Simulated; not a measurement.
Input (HSE06/def2-TZVPD):

Input:
```yaml
crystal:
  periodic: [false, false, false]
  atoms:
    - {symbol: C, position_ang: [-0.74598462, 0.07954784, 0.23255547]}
    - {symbol: F, position_ang: [0.73298763, -0.10811036, -0.07052530]}
    - {symbol: H, position_ang: [-0.92133566, 1.08748682, -0.22113066]}
    - {symbol: H, position_ang: [-1.19964527, -0.59178060, -0.53947446]}
basis:
  gaussian:
    orbitals: def2-TZVPD
hamiltonian:
  xc: {name: HSE06}
total_charge: -1
output: {forces: true}
```

Output:

```
WARN dft: RAYON_NUM_THREADS=1 ignored (pool sized by the plan → 1); use --threads N
Functional definition: HSE06
integrals: 0.02 GiB planned
473 factors; their error is unknown
integrals: 0.05 GiB planned
65 factors; integrals over basis functions are off by at most 8.9e-6 eV
mean field: 0.22 GiB planned
mean field evaluation 1: about -3773.7798 eV, gradient 6.9e1 eV
mean field evaluation 2: about -3762.7260 eV, gradient 1.1e2 eV
mean field evaluation 4: about -3781.6822 eV, gradient 6.0e0 eV
mean field evaluation 8: about -3781.7799 eV, gradient 3.4e-2 eV
mean field evaluation 16: about -3781.7799 eV, gradient 1.1e-5 eV
mean field -3781.77986471 eV, -138.9778466455 hartree, gradient 1.1e-5 eV, S^2 0.000000; 0 other end points of the search recorded, 0 dependent functions left out
the calculation of the forces begins
reference -3781.77990280 eV, -138.9778480455 hartree; 9, 9 occupied and 86, 86 virtual orbitals, 473 factors
Total energy: -3781.77990280 eV, -138.9778480455 hartree
Atom 0 at    -0.745985     0.079548     0.232555 Å, force     0.343404    -0.010397    -0.245372 eV/Å
Atom 1 at     0.732988    -0.108110    -0.070525 Å, force    -0.391940     0.047388     0.092677 eV/Å
Atom 2 at    -0.921336     1.087487    -0.221131 Å, force     0.018781    -0.051603     0.070071 eV/Å
Atom 3 at    -1.199645    -0.591781    -0.539474 Å, force     0.029755     0.014612     0.082624 eV/Å
Dipole moment:     0.334417     0.026349    -0.431354 e Å
```
